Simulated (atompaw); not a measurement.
## Pa (Z = 91) PAW (atompaw): all-electron and pseudo phase curves

atompaw 4.2.0.5 input, output lines left out:

```
Pa 91
LDA-PW scalarrelativistic loggrid 2001 logderivrange -5 5 251
7 7 6 5 0 0
7 0 1
7 1 1
6 2 1
5 3 2
0 0 0
c
c
c
c
c
v
v
c
c
c
c
v
v
c
c
c
v
c
v
3
3.00 2.60 1.95 2.90
n
n
y
2.45
n
y
1.1
n
custom polynom vanderbiltortho besselshape
bessel
2.30
3.00
2.90
3.00
3.00
3.00
3.00
3.00
```

The phase is arctan(r·u′/u) with u = r·R(r), unwrapped; energies in Ry, scanned from -5 to 5 Ry. A pole is an energy at which the radial function vanishes at the test radius. The pseudo phase is shifted by a multiple of π to meet the all-electron one at the reference energy, and phase errors are pseudo minus all-electron; the curves can meet again beyond the range given. Levels narrower than the energy grid can be missing from the lists of poles.

```json
{"channel": "s", "radius (bohr)": "3.01", "reference energy (Ry)": "-0.38", "poles, all-electron": "-3.40, 2.53", "poles, pseudo": "-3.40, 1.99", "unbroken range about the reference energy with phases within 0.05 rad": "below 2.0", "phase error 1 Ry above the reference energy (rad)": "-0.019"}
{"channel": "p", "radius (bohr)": "3.01", "reference energy (Ry)": "-0.14", "poles, all-electron": "-1.48, 4.31", "poles, pseudo": "-1.48, 3.77", "unbroken range about the reference energy with phases within 0.05 rad": "below 1.3", "phase error 1 Ry above the reference energy (rad)": "-0.009"}
{"channel": "d", "radius (bohr)": "3.01", "reference energy (Ry)": "-0.26", "poles, all-electron": "0.84", "poles, pseudo": "0.84", "unbroken range about the reference energy with phases within 0.05 rad": "the whole range", "phase error 1 Ry above the reference energy (rad)": "-0.000"}
{"channel": "f", "radius (bohr)": "3.01", "reference energy (Ry)": "-0.28", "poles, all-electron": "-0.13, 3.93", "poles, pseudo": "-0.13, 4.57", "unbroken range about the reference energy with phases within 0.05 rad": "below 4.2", "phase error 1 Ry above the reference energy (rad)": "+0.001"}
```

Phases in the p channel:

| E (Ry) | all-electron | pseudo |
| --- | --- | --- |
| -5.00 | 1.402 | 1.402 |
| -4.52 | 1.390 | 1.389 |
| -4.04 | 1.373 | 1.373 |
| -3.56 | 1.350 | 1.350 |
| -3.08 | 1.314 | 1.313 |
| -2.60 | 1.238 | 1.237 |
| -2.12 | 0.870 | 0.868 |
| -1.64 | -1.450 | -1.450 |
| -1.16 | -1.682 | -1.682 |
| -0.68 | -1.772 | -1.772 |
| -0.20 | -1.859 | -1.859 |
| 0.28 | -1.990 | -1.990 |
| 0.76 | -2.281 | -2.287 |
| 1.24 | -3.161 | -3.205 |
| 1.72 | -4.101 | -4.142 |
| 2.20 | -4.414 | -4.443 |
| 2.68 | -4.544 | -4.571 |
| 3.16 | -4.616 | -4.645 |
| 3.64 | -4.664 | -4.699 |
| 4.12 | -4.700 | -4.748 |
| 4.60 | -4.730 | -4.804 |

Timing: the atompaw run behind this took 16 s on one thread (processor not recorded).
